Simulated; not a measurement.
Reactions of CH7BOSi (`B[SiH2]OC`).

Computed with an electronic-structure code on PBE0-D4/def2-TZVP structures; ΔE is electronic, products minus reactants. CBS: MP2 limit from def2 TZ/QZ plus the TZ coupled-cluster correction, frozen cores. This one scheme is used for every species. For Ge outer-core shells are correlated without core-valence functions, which leaves a few kJ/mol of doubt a bond. Scalar relativity is left out up to krypton. One conformer a species, not always the lowest. Close contacts that the SMILES don't draw, and that count in the energies: Cl···B 2.25 Å in `B[SiH2][SiH](C)Cl`.

Task: Order these by ΔE at CCSD(T)/CBS, lowest first. (Estimate.)
A. `B[SiH2]OC` + `FC([SiH3])S` → `BSC(F)[SiH3]` + `CO[SiH3]`
B. `B[SiH2]OC` + `O[SiH2]S[SiH2][SiH3]` → `CO[SiH2]S[SiH2]O` + `B[SiH2][SiH3]`
C. `B[SiH2]OC` → `CB(O)[SiH3]`
D. `B[SiH2]OC` + HCl → `B[SiH2]Cl` + CH₃OH
E. `B[SiH2]OC` → `BOC[SiH3]`
F. `B[SiH2]OC` + `[SH][GeH3]` → `CO[SiH2][S][GeH3]` + BH₃
G. `B[SiH2]OC` → BH₃ + `CO[SiH]`
H. `B[SiH2]OC` + `C[SiH]([AlH2])Cl` → `B[SiH2][SiH](C)Cl` + `C[O][AlH2]`

Result: C (-39.8 kcal/mol), A (-28.6 kcal/mol), F (-22.7 kcal/mol), E (-16.5 kcal/mol), H (-14.5 kcal/mol), B (-8.1 kcal/mol), D (-1.9 kcal/mol), G (+37.9 kcal/mol).

Largest T1 diagnostic: 0.015, for `CO[SiH]`.

Wall-clock times of runs on species here: PBE0-D4/def2-TZVP vibrational analysis (15 runs), 1.5 s to 3.5 min each. They ran on 2 to 4 threads of various Arm Neoverse and Intel Xeon processors (where recorded). Some shared hosts; development build.
